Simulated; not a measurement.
Results of a calculation; reference values are marked as such.
Species: Pu. Configuration: [Rn] 5f6 7s2. Code: a radial shooting solver on a logarithmic mesh with Libxc functionals. Model: Dirac Kohn-Sham, PBE, spin-unpolarised, spherical densities, point nucleus; open shells fill j = l - 1/2 first.

Normalised radial functions P(r) = r R(r) (large component), r in bohr:

| r | 5d3/2 | 6p3/2 |
|---|---|---|
| 0.001012 | 0.0001 | 0.0013 |
| 0.001404 | 0.0002 | 0.0023 |
| 0.001934 | 0.0003 | 0.0041 |
| 0.002663 | 0.0007 | 0.0073 |
| 0.003668 | 0.0015 | 0.0127 |
| 0.005091 | 0.0031 | 0.0219 |
| 0.007011 | 0.0066 | 0.0363 |
| 0.009656 | 0.0140 | 0.0580 |
| 0.0133 | 0.0292 | 0.0878 |
| 0.01831 | 0.0595 | 0.1228 |
| 0.02542 | 0.1179 | 0.1521 |
| 0.03501 | 0.2135 | 0.1507 |
| 0.04821 | 0.3468 | 0.0889 |
| 0.06639 | 0.4760 | -0.0426 |
| 0.09216 | 0.4875 | -0.1863 |
| 0.1269 | 0.2336 | -0.1916 |
| 0.1748 | -0.2797 | 0.0251 |
| 0.2407 | -0.6976 | 0.2786 |
| 0.3315 | -0.4963 | 0.1974 |
| 0.4601 | 0.3831 | -0.2418 |
| 0.6337 | 1.1653 | -0.4410 |
| 0.8727 | 1.2014 | -0.0174 |
| 1.202 | 0.6919 | 0.6209 |
| 1.668 | 0.2265 | 0.8623 |
| 2.297 | 0.0418 | 0.6303 |
| 3.164 | 0.0037 | 0.2876 |
| 4.357 | 0.0001 | 0.0815 |
| 6 | 0.0000 | 0.0127 |
| 8.329 | 0.0000 | 0.0008 |
| 11.47 | 0.0000 | 0.0000 |

5d3/2: eigenvalue -110.43 eV, 2 radial nodes at r = 0.149, 0.406 bohr, <r> = 0.829 bohr, 90 % of the charge inside 1.21 bohr. 6p3/2: eigenvalue -19.832 eV, 4 radial nodes at r = 0.0606, 0.170, 0.389, 0.880 bohr, <r> = 1.86 bohr, 90 % of the charge inside 2.71 bohr.

The calculation behind this took 0.3 s of wall time on one thread (processor not recorded).
